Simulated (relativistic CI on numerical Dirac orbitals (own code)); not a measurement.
## One change at a time: Mc82+

Base calculation: Dirac-Coulomb-Breit CI, separate exchange-only KLI orbitals for each configuration, QED by a radiative potential, unscaled Slater integrals.

Configuration list (outside the closed core [Ar] 3d10): 4s²4p³, 4s²4p²4d, 4s4p⁴, 4s²4p4d², 4s²4p²4f, 4p⁵, 4s4p³4d, 4s²4p4f², 4s4p³4f, 4s²4p4d4f, 4p³4d², 4s4p²4d², 4p³4f², 4p⁴4d, 4s4p²4d4f, 4p⁴4f. Levels of other configurations are missing.

Variants: (1) P86 correlation estimate; (2) one mean potential for all configurations. Shifts of the energy above 4s²4p³ ²P°3/2, in eV, for the lowest level and the first level of each name with at least 55 % of one term (blank where a level changes its place among those of its configuration and J or its character, or is not in the variant):

| Level | Base | Δ(1) | Δ(2) |
| --- | --- | --- | --- |
| 4s²4p³ ²P°3/2 | 0.00 | 0.00 | 0.00 |
| 4s²4p³ ⁴S°3/2 | 1104.38 | 0.00 | -0.02 |
| 4s²4p³ ²D°5/2 | 1113.29 | 0.00 | -0.02 |
| 4s²4p³ ²P°1/2 | 1126.56 | 0.00 | -0.02 |
| 4s4p⁴ ⁴P5/2 | 1325.80 | +0.04 | -0.14 |
| 4s4p⁴ ²S1/2 | 1354.90 | +0.04 | -0.15 |
| 4s²4p²4d ⁴D1/2 | 1414.58 | +0.21 | -0.39 |
| 4s²4p²4d ²G7/2 | 1422.50 | +0.21 | -0.39 |
| 4s²4p²4d ²G9/2 | 1616.08 | +0.21 | -0.40 |
| 4s²4p²4d ²F7/2 | 1643.76 | +0.21 | -0.40 |
| 4s²4p²4f ⁴F°3/2 | 1956.49 | -0.06 | -0.89 |
| 4s²4p²4f ²P°1/2 | 1977.29 | -0.08 | -0.89 |

At this charge energies of transitions that change n are usually good to better than 1 %, and those within a shell (Δn = 0) to a few per cent.

Ionisation energy from the two ground configurations alone: base 7074.18 eV; P86 correlation estimate 7075.76 eV.

LS names give the leading component of a level, which can be under half, so a name can repeat, a term be missing and a line seem to break the LS rules.

Time and hardware: 3 timed runs behind this took 0.82 to 1.4 s of wall time each, on one thread (processor not recorded).
